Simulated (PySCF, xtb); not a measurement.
C₁₀H₈S₂, SMILES C1SC=CC(C=1)=C1C=CSC=C1.

Harmonic wavenumbers (cm⁻¹) from xtb with GFN2-xTB at its own minimum, in rising order: 15, 30, 38, 169, 229, 258, 335, 349, 359, 391, 406, 526, 531, 551, 551, 602, 719, 742, 743, 751, 753, 762, 763, 773, 858, 859, 871, 874, 887, 897, 986, 1146, 1150, 1201, 1235, 1256, 1275, 1324, 1340, 1349, 1349, 1495, 1565, 1573, 1614, 1645, 3072, 3073, 3083, 3084, 3100, 3100, 3100, 3100.

Question: What does B3LYP-D3(BJ)/def2-SVP (PySCF) give at its own minimum? (The exact figures need the calculation; the answer reports its results.)

Answer: 44, 57, 58, 167, 249, 269, 392, 399, 408, 417, 454, 567, 576, 594, 596, 627, 701, 723, 727, 728, 759, 766, 769, 833, 919, 920, 959, 959, 965, 966, 974, 1148, 1170, 1215, 1246, 1285, 1309, 1388, 1388, 1396, 1427, 1545, 1598, 1612, 1673, 1692, 3187, 3187, 3196, 3196, 3206, 3207, 3217, 3218. Paired by order, the mean absolute difference is 49 cm⁻¹ and the zero-point energies are 89.8 and 93.3 kcal/mol.
